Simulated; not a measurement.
Results of a calculation; reference values are marked as such.
The curium ion Cm60+, 36 electrons, occupied as [Kr].

Code: a radial shooting solver on a logarithmic mesh with Libxc functionals. Model: Dirac Kohn-Sham, BLYP, spin-unpolarised, spherical densities, finite nucleus; Fermi nuclear charge, rms radius 5.8153 fm.

Energy parts (hartree):
total: -28399.1119
kinetic: 36286.2591
electron-nucleus: -69230.2214
Hartree: 4921.1641
exchange-correlation: -376.3136

Orbitals (lengths in bohr, moments of r in powers of bohr):
orbital,occ.,eigenvalue (hartree),<r^2>,<r>,<r^4>,<1/r>
1s1/2,2,-4847.565,0.0002319,0.01281,1.560e-07,132.4
2s1/2,2,-1025.197,0.003382,0.05285,0.00002057,33.85
2p1/2,2,-995.9351,0.002303,0.04250,0.00001157,33.85
2p3/2,4,-821.4152,0.003455,0.05324,0.00002345,23.98
3s1/2,2,-353.3633,0.02134,0.1361,0.0006877,12.45
3p1/2,2,-340.2467,0.01901,0.1273,0.0005731,12.37
3p3/2,4,-298.1662,0.02458,0.1455,0.0009337,9.752
3d3/2,4,-278.0280,0.01821,0.1248,0.0005711,9.629
3d5/2,6,-269.5841,0.01965,0.1301,0.0006541,9.126
4s1/2,2,-168.8969,0.08378,0.2724,0.009775,5.934
4p1/2,2,-163.0178,0.08113,0.2670,0.009336,5.858
4p3/2,4,-148.7034,0.09758,0.2932,0.01337,4.945

The highest occupied level is 4p3/2 at -4046.4 eV. Summed over all electrons, <r^2> = 1.116 bohr^2, which gives a Langevin (diamagnetic) susceptibility term of -0.884 x 10^-6 cm^3/mol.

The calculation behind this needed 0.12 s of wall time on one thread (processor not recorded).
